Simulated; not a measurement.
The numbers below are computed, except where a source is named.
Correlation energies from several functionals, in hartree. Species: Bh [Rn] 5f14 6d5 7s2; Rh4+ [Kr] 4d5; Hg [Hg]; B2+ [He] 2s1; Cs4+ [Kr] 4d10 5s2 5p3. Level of theory: non-relativistic Kohn-Sham, exchange-only B88, spin-polarised, spherical densities, point nucleus (a radial shooting solver on a logarithmic mesh with Libxc functionals). Every spin shell is full or empty, so the densities are truly spherical. Functionals are evaluated on that one density, not self-consistently.

| functional | Bh | Rh4+ | Hg | B2+ | Cs4+ |
|---|---|---|---|---|---|
| PW92 | -11.538 | -3.9646 | -8.3194 | -0.18947 | -5.0566 |
| VWN5 | -11.583 | -3.9829 | -8.3531 | -0.19040 | -5.0790 |
| PZ | -11.548 | -3.9559 | -8.3263 | -0.18865 | -5.0535 |
| Wigner | -5.7059 | -2.1118 | -4.3251 | -0.11099 | -2.6844 |
| Chachiyo | -11.419 | -3.9071 | -8.2278 | -0.18593 | -4.9920 |
| PBE | -6.9741 | -2.1573 | -4.8996 | -0.055328 | -2.8077 |
| PBEsol | -7.7577 | -2.4497 | -5.4849 | -0.071064 | -3.1771 |
| LYP | -5.9032 | -2.0680 | -4.3428 | -0.067107 | -2.6439 |
| P86 | -7.8050 | -2.4445 | -5.5075 | -0.057585 | -3.1880 |
| PW91 | -7.4555 | -2.3418 | -5.2546 | -0.065100 | -3.0413 |
| AM05 | -10.942 | -3.6880 | -7.8380 | -0.16574 | -4.7212 |
| OP (B88) | -5.8144 | -2.0060 | -4.2537 | -0.072810 | -2.5659 |
| revTPSS | -7.0173 | -2.1838 | -4.9411 | -0.056287 | -2.8386 |
| r2SCAN | -7.0491 | -2.1568 | -4.9582 | -0.052962 | -2.8235 |
| Tao-Mo | -6.8495 | -2.0770 | -4.7901 | -0.038341 | -2.7168 |

Timing: 5 timed runs behind this needed 0.18 to 0.72 s of wall time each (median 0.46 s), on one thread (processor not recorded).
